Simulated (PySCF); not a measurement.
C5H4F2O, SMILES C=C1OC=C(F)[C@H]1F.

Geometry optimised at PBE-D3(BJ)/def2-SVP. The structure was generated by enumeration; whether it is a known compound was not checked. The values are those of a single conformer.

Two levels are set side by side: PBE/def2-TZVP (PySCF) and ωB97X/def2-TZVP (PySCF). Same geometry, gas phase. Differences are taken from unrounded values.

| quantity | ωB97X | PBE | PBE minus ωB97X |
|---|---|---|---|
| orbital gap (eV) | 10.10 | 3.48 | -6.61 |
| highest occupied level (eV) | -9.11 | -5.61 | 3.50 |
| lowest empty level (eV) | 0.99 | -2.13 | -3.12 |
| dipole moment (D) | 1.84 | 1.74 | -0.10 |

PBE's occupied levels lie high since its potential decays too fast outside the molecule; exact exchange lowers them and widens the gap. Differences between two approximate levels are no errors against the true value.

Rough cost on one machine, each run with all the roots and properties that it gave: ωB97X against PBE within a factor of 2.
